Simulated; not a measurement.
Results of a calculation; reference values are marked as such.
Question: Coulomb parameter of the 5f shell of the nobelium ion No+ in the model configuration [Rn] 5f12 7s1 7p2, as a second difference U = [E(n + 0.25) + E(n - 0.25) - 2 E(n)] / (0.25)^2 with all orbitals relaxed. "Bare": the charge of the atom changes with n. "Screened": the 7p shell takes up the change at fixed total charge, which measures U(5f,5f) + U(7p,7p) - 2 U(5f,7p). Level of theory: scalar-relativistic Kohn-Sham, PBE, spin-unpolarised, spherical densities, finite nucleus; Fermi nuclear charge, rms radius 5.9 fm (estimated from 0.836 A^(1/3) + 0.57 fm) (a radial shooting solver on a logarithmic mesh with Libxc functionals). Estimate both.

Answer: U(bare) = 14.952 eV, U(screened by 7p) = 7.286 eV, against the Slater integral F0(5f,5f) = 25.245 eV with frozen orbitals.

Run times: 5 timed runs behind this took 0.19 s of wall time each, on one thread (processor not recorded).
